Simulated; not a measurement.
Input for B2(mu-H)2(Me)4 (C₄H₁₄B₂), SMILES CBC.B(C)C (of the two monomers; the molecule is their bridged dimer), neutral, multiplicity 1, B3LYP-D3(BJ)/def2-SVP.

Input:
```yaml
crystal:
  periodic: [false, false, false]
  atoms:
    - {symbol: B, position_ang: [0.91387425, -0.02276959, -0.00224421]}
    - {symbol: B, position_ang: [-0.93244107, 0.00581501, -0.00136332]}
    - {symbol: H, position_ang: [0.00669010, 0.95100798, 0.00173436]}
    - {symbol: C, position_ang: [1.75753646, -0.04250604, 1.36067457]}
    - {symbol: H, position_ang: [2.39257991, -0.92490827, 1.42035863]}
    - {symbol: H, position_ang: [1.13843060, -0.03463335, 2.25464571]}
    - {symbol: H, position_ang: [2.42368871, 0.81618288, 1.42644046]}
    - {symbol: C, position_ang: [1.75603384, -0.03104422, -1.36614142]}
    - {symbol: H, position_ang: [2.39142183, -0.91249499, -1.43403041]}
    - {symbol: H, position_ang: [2.42166582, 0.82849246, -1.42552958]}
    - {symbol: H, position_ang: [1.13609049, -0.01580728, -2.25923684]}
    - {symbol: H, position_ang: [-0.02523585, -0.96780651, -0.00526936]}
    - {symbol: C, position_ang: [-1.77492440, 0.01541604, 1.36236768]}
    - {symbol: H, position_ang: [-2.43289294, -0.84961099, 1.42754928]}
    - {symbol: H, position_ang: [-2.41831955, 0.89154658, 1.42425514]}
    - {symbol: H, position_ang: [-1.15516823, 0.01179192, 2.25575728]}
    - {symbol: C, position_ang: [-1.77634664, 0.02481317, -1.36405514]}
    - {symbol: H, position_ang: [-2.44455652, -0.83244546, -1.42796089]}
    - {symbol: H, position_ang: [-1.15770452, 0.01374122, -2.25822493]}
    - {symbol: H, position_ang: [-2.40942329, 0.90862035, -1.42532608]}
basis:
  gaussian:
    orbitals: def2-SVP
hamiltonian:
  xc: b3lyp
  dispersion: d3bj
relax: {f_tol: 0.002, max_steps: 200}
```

Output:

```
WARN dft: RAYON_NUM_THREADS=2 ignored (pool sized by the plan → 2); use --threads N
Functional definition: B3LYP
integrals: 0.17 GiB planned
1753 factors; integrals over basis functions are off by at most 4.1e-4 eV
mean field: 0.93 GiB planned
mean field evaluation 1: about -5710.3131 eV, gradient 8.1e1 eV
mean field evaluation 2: about -5705.2159 eV, gradient 8.8e1 eV
mean field evaluation 4: about -5726.2732 eV, gradient 9.0e-1 eV
mean field evaluation 8: about -5726.3086 eV, gradient 1.8e-2 eV
mean field -5726.30863687 eV, -210.4379609737 hartree, gradient 9.2e-6 eV, S^2 0.000000; 0 other end points of the search recorded, 0 dependent functions left out
the calculation of the forces begins
reference -5726.30891430 eV, -210.4379711691 hartree; 24, 24 occupied and 130, 130 virtual orbitals, 1753 factors
relax step   1: F+E_penalty+E_count = -5727.01344830 eV  Δ(F+E_penalty+E_count) = +0.000e0 eV  max|allowed force component| = 7.909e-1 eV/Å  Δτ_max = 0.0000 Å  (23 SCF iters, accepted)
these checks for a lower state are left out or cut short: starts, cluster_reference, orbital_swaps, neighbouring_geometries, increment
integrals: 0.17 GiB planned
1753 factors; integrals over basis functions are off by at most 3.8e-4 eV
mean field: 0.93 GiB planned
mean field evaluation 16: about -5726.3399 eV, gradient 2.5e-2 eV
mean field -5726.37959949 eV, -210.4405688019 hartree, gradient 6.7e-6 eV, S^2 0.000000; 0 other end points of the search recorded, 0 dependent functions left out
the calculation of the forces begins
reference -5726.37987393 eV, -210.4405788872 hartree; 24, 24 occupied and 130, 130 virtual orbitals, 1753 factors
relax step   2: F+E_penalty+E_count = -5727.09498958 eV  Δ(F+E_penalty+E_count) = -8.154e-2 eV  max|allowed force component| = 2.490e-1 eV/Å  Δτ_max = 0.0837 Å  (27 SCF iters, accepted)
these checks for a lower state are left out or cut short: starts, cluster_reference, orbital_swaps, neighbouring_geometries, increment
integrals: 0.17 GiB planned
1753 factors; integrals over basis functions are off by at most 3.9e-4 eV
mean field: 0.93 GiB planned
mean field -5726.39439707 eV, -210.4411126026 hartree, gradient 6.9e-6 eV, S^2 0.000000; 0 other end points of the search recorded, 0 dependent functions left out
the calculation of the forces begins
reference -5726.39467201 eV, -210.4411227067 hartree; 24, 24 occupied and 130, 130 virtual orbitals, 1753 factors
relax step   3: F+E_penalty+E_count = -5727.10769094 eV  Δ(F+E_penalty+E_count) = -1.270e-2 eV  max|allowed force component| = 9.417e-2 eV/Å  Δτ_max = 0.0294 Å  (27 SCF iters, accepted)
these checks for a lower state are left out or cut short: starts, cluster_reference, orbital_swaps, neighbouring_geometries, increment
integrals: 0.17 GiB planned
1753 factors; integrals over basis functions are off by at most 3.9e-4 eV
mean field: 0.93 GiB planned
mean field evaluation 32: about -5726.3958 eV, gradient 5.7e-4 eV
mean field -5726.39579732 eV, -210.4411640610 hartree, gradient 5.8e-6 eV, S^2 0.000000; 0 other end points of the search recorded, 0 dependent functions left out
the calculation of the forces begins
reference -5726.39607235 eV, -210.4411741683 hartree; 24, 24 occupied and 130, 130 virtual orbitals, 1753 factors
relax step   4: F+E_penalty+E_count = -5727.10831142 eV  Δ(F+E_penalty+E_count) = -6.205e-4 eV  max|allowed force component| = 5.308e-2 eV/Å  Δτ_max = 0.0095 Å  (21 SCF iters, accepted)
these checks for a lower state are left out or cut short: starts, cluster_reference, orbital_swaps, neighbouring_geometries, increment
integrals: 0.17 GiB planned
1753 factors; integrals over basis functions are off by at most 3.9e-4 eV
mean field: 0.93 GiB planned
mean field -5726.39544224 eV, -210.4411510120 hartree, gradient 6.0e-6 eV, S^2 0.000000; 0 other end points of the search recorded, 0 dependent functions left out
the calculation of the forces begins
reference -5726.39571717 eV, -210.4411611155 hartree; 24, 24 occupied and 130, 130 virtual orbitals, 1753 factors
relax step   5: F+E_penalty+E_count = -5727.10843330 eV  Δ(F+E_penalty+E_count) = -1.219e-4 eV  max|allowed force component| = 2.008e-3 eV/Å  Δτ_max = 0.0023 Å  (22 SCF iters, accepted)
these checks for a lower state are left out or cut short: starts, cluster_reference, orbital_swaps, neighbouring_geometries, increment
integrals: 0.17 GiB planned
1753 factors; integrals over basis functions are off by at most 3.9e-4 eV
mean field: 0.93 GiB planned
mean field -5726.39541669 eV, -210.4411500732 hartree, gradient 1.5e-5 eV, S^2 0.000000; 0 other end points of the search recorded, 0 dependent functions left out
the calculation of the forces begins
reference -5726.39569162 eV, -210.4411601766 hartree; 24, 24 occupied and 130, 130 virtual orbitals, 1753 factors
relax step   6: F+E_penalty+E_count = -5727.10843484 eV  Δ(F+E_penalty+E_count) = -1.538e-6 eV  max|allowed force component| = 4.853e-4 eV/Å  Δτ_max = 0.0011 Å  (17 SCF iters, accepted)
integrals: 0.17 GiB planned
1753 factors; integrals over basis functions are off by at most 3.9e-4 eV
mean field: 0.93 GiB planned
mean field -5726.39541669 eV, -210.4411500732 hartree, gradient 1.5e-5 eV, S^2 0.000000; 1 other end points of the search recorded, 0 dependent functions left out
the calculation of the forces begins
reference -5726.39569162 eV, -210.4411601766 hartree; 24, 24 occupied and 130, 130 virtual orbitals, 1753 factors
Total energy: -5727.10870976 eV, -210.4673631101 hartree
Atom 0 at     0.907840    -0.023081    -0.002306 Å, force     0.000114     0.000044     0.000001 eV/Å
Atom 1 at    -0.926735     0.006472    -0.001253 Å, force    -0.000129    -0.000026     0.000003 eV/Å
Atom 2 at     0.006290     0.968541     0.001576 Å, force    -0.000022     0.000485     0.000001 eV/Å
Atom 3 at     1.712422    -0.040810     1.368535 Å, force     0.000197    -0.000064    -0.000391 eV/Å
Atom 4 at     2.360454    -0.933400     1.412439 Å, force     0.000208     0.000080     0.000152 eV/Å
Atom 5 at     1.090062    -0.033788     2.274692 Å, force    -0.000406     0.000001     0.000201 eV/Å
Atom 6 at     2.389158     0.829891     1.418457 Å, force     0.000174    -0.000037     0.000125 eV/Å
Atom 7 at     1.711001    -0.031276    -1.374070 Å, force     0.000195    -0.000030     0.000387 eV/Å
Atom 8 at     2.359011    -0.923515    -1.424877 Å, force     0.000200     0.000059    -0.000128 eV/Å
Atom 9 at     2.387662     0.839776    -1.418613 Å, force     0.000182    -0.000053    -0.000148 eV/Å
Atom 10 at     1.087703    -0.017928    -2.279512 Å, force    -0.000403    -0.000018    -0.000199 eV/Å
Atom 11 at    -0.025186    -0.985142    -0.005135 Å, force     0.000028    -0.000477    -0.000001 eV/Å
Atom 12 at    -1.729901     0.014621     1.370509 Å, force    -0.000201     0.000056    -0.000385 eV/Å
Atom 13 at    -2.405345    -0.857347     1.415709 Å, force    -0.000261     0.000113     0.000100 eV/Å
Atom 14 at    -2.379157     0.905986     1.420644 Å, force    -0.000113    -0.000005     0.000182 eV/Å
Atom 15 at    -1.106586     0.002791     2.275960 Å, force     0.000408    -0.000097     0.000191 eV/Å
Atom 16 at    -1.731320     0.024168    -1.372093 Å, force    -0.000203     0.000011     0.000377 eV/Å
Atom 17 at    -2.408696    -0.846057    -1.421609 Å, force    -0.000144     0.000011    -0.000161 eV/Å
Atom 18 at    -1.108979     0.016286    -2.278257 Å, force     0.000405     0.000045    -0.000186 eV/Å
Atom 19 at    -2.378699     0.917214    -1.416395 Å, force    -0.000230    -0.000098    -0.000118 eV/Å
Dipole moment:     0.000000    -0.000022    -0.000000 e Å
```

Self-consistency was reached.
